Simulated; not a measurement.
Reactions of `CCS(C)(=O)=O`.

Calculated with an electronic-structure code (gas phase, PBE0-D4/def2-TZVP geometries, no zero-point term in ΔE). CBS: MP2 limit from def2 TZ/QZ plus the TZ coupled-cluster correction, frozen cores. This one scheme is used for every species, atoms too. DFT in def2-TZVPP. B3LYP here is the variant with VWN-RPA as its local correlation; programs differ in this. Open shells (•) are unrestricted, without spin–orbit coupling. Spin–orbit coupling would lower the free atoms: a little for C, O, S. Elements past krypton have def2 core potentials. Bonds to Sn are less sure, by a few kJ/mol each and by 10 to 20 or more in all where they break to atoms, as the def2 sets lack core-valence functions. One conformer a species, not always the lowest.

| reaction | B3LYP-D4 (kcal/mol) | CCSD/CBS(def2) (kcal/mol) | PBE0-D4 (kcal/mol) | PBE-D4 (kcal/mol) |
| --- | --- | --- | --- | --- |
| `CCS(C)(=O)=O` + `BN(C)[SiH3]` → `BN(C)[SiH2]C` + `CS(C)(=O)=O` | -10.1 | -10.2 | -10.4 | -10.4 |
| `CCS(C)(=O)=O` + H₂ → `CS(C)(=O)=O` + CH₄ | -16.0 | -16.2 | -15.6 | -14.9 |
| `CCS(C)(=O)=O` → `CS(C)(=O)=O` + `[CH2]` (triplet) | 103.1 | 102.3 | 104.4 | 106.4 |
| `CCS(C)(=O)=O` → 3 C• + 8 H• + 2 O• + S• | 1260.4 | 1244.0 | 1270.5 | 1300.1 |
| `CCS(C)(=O)=O` + `C=C` → `C=CCS(C)(=O)=O` + CH₄ | -5.4 | -4.1 | -5.3 | -5.8 |
| `CCS(C)(=O)=O` + `C[O][Sn]([OH])([O]C)[O]C` → `C[O][Sn]([O]C)([O]C)[O]C` + `CS(C)(=O)=O` | 14.0 | 15.7 | 15.4 | 14.8 |

(1) Give the CCSD(T)/CBS values in the same order. (An estimate is asked.)

Largest T1 diagnostic: 0.015, for `CS(C)(=O)=O`.

Answers

(1) Computed: -10.1, -15.1, 105.1, 1266.4, -4.5, 15.8 kcal/mol.

Wall-clock times of runs on species here (2 to 21 atoms): PBE0-D4/def2-TZVPP single point (11 runs), 0.05 to 9.5 s each on 2 to 4 threads, plus one NVIDIA H100 GPU for 4 of the runs; PBE0-D4/def2-TZVP vibrational analysis (8 runs), 0.15 s to 3.8 min each on 2 to 4 threads, plus one NVIDIA H100 GPU for one of the runs. They ran on various AMD EPYC and Arm Neoverse processors (where recorded). Some hosts and some GPUs were shared, and the program was a development build.
